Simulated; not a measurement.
The numbers below are computed, except where a source is named.
Valence configurations of the californium ion Cf+ (all share [Rn]). Code: a radial shooting solver on a logarithmic mesh with Libxc functionals. Model: non-relativistic Kohn-Sham, PBE, spin-polarised, spherical densities, point nucleus; open shells are filled with parallel spins first (spin-orbit coupling, left out, can overturn this in heavy ions); relativity is left out, which matters for an element this heavy. Energies are relative to 5f10 7s1; eigenvalues in eV for spin up.

[
 {"valence": "5f10 7s1", "E (eV)": "0.000", "moment (Bohr magnetons)": "5", "e(5f)": "-19.037", "e(6d)": "-", "e(7p)": "-", "e(7s)": "-8.092"},
 {"valence": "5f10.5 7s0.5", "E (eV)": "-3.619", "moment (Bohr magnetons)": "4", "e(5f)": "-15.197", "e(6d)": "-", "e(7p)": "-", "e(7s)": "-7.117"},
 {"valence": "5f9 7s2", "E (eV)": "11.932", "moment (Bohr magnetons)": "5", "e(5f)": "-27.085", "e(6d)": "-", "e(7p)": "-", "e(7s)": "-9.386"},
 {"valence": "5f10 6d0.5 7s0.5", "E (eV)": "0.071", "moment (Bohr magnetons)": "5", "e(5f)": "-17.852", "e(6d)": "-7.288", "e(7p)": "-", "e(7s)": "-7.527"},
 {"valence": "5f10 6d1", "E (eV)": "0.245", "moment (Bohr magnetons)": "5", "e(5f)": "-16.721", "e(6d)": "-6.561", "e(7p)": "-", "e(7s)": "-"},
 {"valence": "5f10 7p1", "E (eV)": "2.572", "moment (Bohr magnetons)": "5", "e(5f)": "-20.062", "e(6d)": "-", "e(7p)": "-6.053", "e(7s)": "-"},
 {"valence": "5f9 7s1 7p1", "E (eV)": "14.217", "moment (Bohr magnetons)": "7", "e(5f)": "-27.896", "e(6d)": "-", "e(7p)": "-7.205", "e(7s)": "-10.293"},
 {"valence": "5f9 6d1 7s1", "E (eV)": "9.961", "moment (Bohr magnetons)": "7", "e(5f)": "-24.351", "e(6d)": "-9.637", "e(7p)": "-", "e(7s)": "-8.723"},
 {"valence": "5f7 6d3 7s1", "E (eV)": "38.556", "moment (Bohr magnetons)": "11", "e(5f)": "-34.969", "e(6d)": "-12.437", "e(7p)": "-", "e(7s)": "-9.552"},
 {"valence": "5f8 7s1 7p2", "E (eV)": "34.987", "moment (Bohr magnetons)": "9", "e(5f)": "-36.911", "e(6d)": "-", "e(7p)": "-8.610", "e(7s)": "-12.194"}
]

NIST lists [Rn] 5f10 7s1 as the ground configuration; this level of theory puts 5f10.5 7s0.5 lower, by 3.619 eV. The energies are those of spherical high-spin densities, not of single terms. Relativity is left out, which favours d and f over s occupation in heavy atoms.

Time and hardware: 10 timed runs behind this took 0.2 to 0.24 s of wall time each (median 0.21 s), on one thread (processor not recorded).
